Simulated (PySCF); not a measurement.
The aim was a calculation of O$_{4}$Ru, singlet, at a GFN2-xTB geometry (such geometries of metal compounds can be far from the true shape) (core potentials on Ru) with HF/def2-SVP in PySCF.

The PySCF input:
```python
from pyscf import gto, scf

mol = gto.M(
    atom='''
Ru
O  1 1.603821
O  5 1.603821 2 109.471221
O  1 1.603821 3 109.471221 2 120.000000
O  1 1.603821 3 109.471220 2 -120.000000
''',
    basis='def2-svp',
    ecp={'Ru': 'def2-svp'},
    verbose=3,
)

mf = scf.RHF(mol)
mf.kernel()
```

Output, abridged:

```
Traceback (most recent call last):
  File "input.py", line 3, in <module>
  File "site-packages/pyscf/gto/mole.py", line 119, in M
  File "site-packages/pyscf/gto/mole.py", line 2558, in build
  File "site-packages/pyscf/gto/mole.py", line 392, in format_atom
  File "site-packages/pyscf/gto/mole.py", line 4050, in from_zmatrix
IndexError: list index out of range
```

### Question
Find the mistake and give the fix.

### Answer
Row 3 of the Z-matrix refers to an atom that comes later. The run stops with an error: `IndexError: list index out of range`. Mend: refer to earlier atoms only.
```diff
 O  1 1.603821
-O  5 1.603821 2 109.471221
+O  1 1.603821 2 109.471221
 O  1 1.603821 3 109.471221 2 120.000000
```
The mended run converges to -392.92252 Eh.
